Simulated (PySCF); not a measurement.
This PySCF input asks for the NMR shieldings of 2,2,4,4,5,5-hexamethyl-1,3,2,4,5-diselenatrisilolane, C6H18Se2Si3; the geometry comes from PBE0-D3(BJ)/def2-SVP.

```python
import basis_set_exchange as bse
import numpy as np
from pyscf import gto, dft
from pyscf.prop import nmr

atoms = """
C     3.121546   -0.642064   -1.456891
Si    2.177334   -0.245144    0.113064
C     3.351016   -0.142792    1.569971
Se    1.144136    1.790013   -0.209636
Si   -0.988712    1.214189    0.447189
C    -2.127512    2.504000   -0.316429
C    -1.131212    1.211210    2.320130
Si   -1.149815   -0.946613   -0.429192
C    -0.970896   -0.949505   -2.300138
C    -2.647731   -1.948065    0.112051
Se    0.674724   -1.921612    0.589245
H     3.833564    0.165277   -1.692475
H     2.436677   -0.762110   -2.308449
H     3.684994   -1.579240   -1.328363
H     2.810949    0.138977    2.485063
H     4.128044    0.613382    1.375517
H     3.842946   -1.114777    1.734916
H    -1.888206    3.509419    0.064154
H    -2.028629    2.518813   -1.411956
H    -3.176492    2.283395   -0.061493
H    -0.845627    2.191152    2.732745
H    -2.163864    0.985166    2.632590
H    -0.464202    0.444896    2.742803
H    -1.878821   -0.541120   -2.773442
H    -0.808760   -1.971713   -2.675399
H    -0.116757   -0.323267   -2.598687
H    -3.566979   -1.512564   -0.311238
H    -2.739393   -1.960250    1.208295
H    -2.569019   -2.988870   -0.239149
"""
names = dict.fromkeys(["C", "Si", "Se", "H"], "pcSseg-1")
basis = {el: gto.basis.parse(bse.get_basis(n, elements=[el], fmt="nwchem")) for el, n in names.items()}
mol = gto.M(atom=atoms, basis=basis, charge=0, verbose=0)
mf = dft.RKS(mol, xc="PBE0")
mf.grids.level = 2
mf.grids.alignment = dft.numint.BLKSIZE   # the property module wants whole blocks of grid points
mf.conv_tol = 1e-9
mf.kernel()

calc = nmr.RKS(mf)   # GIAO
C = mf.mo_coeff
Co = C[:, mf.mo_occ > 0]
resp = mf.gen_response(singlet=True, hermi=2)
def vind(x):   # induced exchange potential for any number of trial vectors
    d = np.einsum("pi,xij,qj->xpq", C, 2 * x.reshape(-1, C.shape[1], Co.shape[1]), Co, optimize=True)
    return np.einsum("xpq,pi,qj->xij", resp(d - d.transpose(0, 2, 1)), C, Co, optimize=True).ravel()
mo1, _ = nmr.rhf.solve_mo1(calc, with_cphf=vind)
sigma = calc.kernel(mo1)
for i, s in enumerate(sigma):   # ppm
    print("%2d %-2s %9.2f" % (i, mol.atom_pure_symbol(i), np.trace(s) / 3))
```

Question: Give the expected output.

Answer: 
```
 0 C     171.43
 1 Si    295.37
 2 C     173.05
 3 Se   2195.07
 4 Si    327.34
 5 C     184.59
 6 C     181.65
 7 Si    330.04
 8 C     182.00
 9 C     184.84
10 Se   2180.37
11 H      30.66
12 H      30.58
13 H      30.65
14 H      30.56
15 H      30.60
16 H      30.64
17 H      30.48
18 H      30.80
19 H      31.04
20 H      30.88
21 H      31.16
22 H      30.38
23 H      31.11
24 H      30.88
25 H      30.42
26 H      31.03
27 H      30.80
28 H      30.48
```

These numbers come from an equivalent density-fitted implementation of the same equations, which agrees with the script to about 0.01 ppm for H and up to a few tenths of a ppm for heavy atoms, so last digits may differ.

Question: Turn these shieldings into chemical shifts. δ = σ(ref) − σ, references computed at the same level: TMS for $^{13}$C (σref 184.41), $^{29}$Si (σref 351.99), $^{1}$H (σref 31.27); Me2Se for $^{77}$Se (σref 1769.71).

Answer: Averaging equivalent atoms: C 0/2: 12.2; C 5/6/8/9: 1.1; Si 1: 56.6; Si 4/7: 23.3; Se 3/10: -418; H 11/12/13/14/15/16: 0.65; H 17/18/19/20/21/22/23/24/25/26/27/28: 0.48 ppm. 

Relativistic effects, spin–orbit coupling among them, are left out; they matter for Se and for the light atoms bonded to it.

Size and cost of the density-fitted run: 346 basis functions, 3.2 min wall time on 1 thread of an Arm Neoverse V1, shared host; peak memory 2.4 GiB.
